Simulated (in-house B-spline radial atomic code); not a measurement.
Radial electron density of Rn³⁺, [Xe] 4f14 5d10 6s2 6p3. Level of theory: Dirac-Hartree-Fock, average of configuration, Fermi nucleus of rms radius 5.6915 fm, inside a hard spherical wall at 5.38 bohr; calculated with an all-electron radial atomic-structure program (B-spline basis).

Columns: r (bohr), 4πr²n(r) (electrons per bohr), bar.

```
0.000357    3.521 #
0.000442    4.882 #
0.000547    6.726 ##
0.000677    9.212 ##
0.000839    12.56 ###
 0.00104    16.99 #####
 0.00129     22.8 ######
 0.00159    30.03 ########
 0.00197     39.3 ###########
 0.00244    50.61 ##############
 0.00303    64.09 #################
 0.00375    78.95 #####################
 0.00464    94.47 #########################
 0.00575    109.3 #############################
 0.00712    121.1 #################################
 0.00881    127.9 ##################################
  0.0109    128.4 ###################################
  0.0135    123.2 #################################
  0.0167    116.2 ###############################
  0.0207    113.7 ###############################
  0.0257    121.5 #################################
  0.0318    139.4 ######################################
  0.0394      158 ###########################################
  0.0487    163.1 ############################################
  0.0604    149.7 ########################################
  0.0748    132.7 ####################################
  0.0926    134.2 ####################################
   0.115    151.9 #########################################
   0.142    152.4 #########################################
   0.176    120.9 #################################
   0.218    92.87 #########################
    0.27    98.49 ###########################
   0.334    108.4 #############################
   0.413    87.45 ########################
   0.512    52.74 ##############
   0.634    34.83 #########
   0.785    29.95 ########
   0.973    23.21 ######
     1.2     14.4 ####
    1.49    8.106 ##
    1.85    4.874 #
    2.29    2.767 #
    2.83    1.194 
    3.51   0.3262 
    4.34  0.04655 
    5.33 6.873e-05
```

On this grid the curve has 4 maxima, near 0.0109, 0.0487, 0.142, 0.334 bohr.

The 6p1/2 radial function P(r) = rR(r), positive near the nucleus, with its small component Q(r) (sign convention: Q ≈ (P' + κP/r)/2c):

| r (bohr) | P | Q |
| --- | --- | --- |
| 0.000233 | 0.001513 | 0.004492 |
| 0.000357 | 0.002314 | 0.006261 |
| 0.000547 | 0.003462 | 0.008658 |
| 0.000839 | 0.005184 | 0.01188 |
| 0.00129 | 0.007884 | 0.01615 |
| 0.00197 | 0.01215 | 0.02149 |
| 0.00303 | 0.01929 | 0.02802 |
| 0.00464 | 0.031 | 0.03506 |
| 0.00712 | 0.05 | 0.04121 |
| 0.0109 | 0.07827 | 0.04358 |
| 0.0167 | 0.1135 | 0.03799 |
| 0.0257 | 0.1387 | 0.02072 |
| 0.0394 | 0.1114 | -0.004939 |
| 0.0604 | -0.01168 | -0.02376 |
| 0.0926 | -0.1719 | -0.01643 |
| 0.142 | -0.1303 | 0.009577 |
| 0.218 | 0.1847 | 0.01474 |
| 0.334 | 0.2102 | -0.005749 |
| 0.512 | -0.2877 | -0.009903 |
| 0.785 | -0.3286 | 0.00353 |
| 1.2 | 0.4078 | 0.006811 |
| 1.85 | 0.8309 | 0.001495 |
| 2.83 | 0.4859 | -0.0009005 |
| 4.34 | 0.08978 | -0.0003867 |

The calculation behind this took 1.1 s of wall time on one thread (processor not recorded).
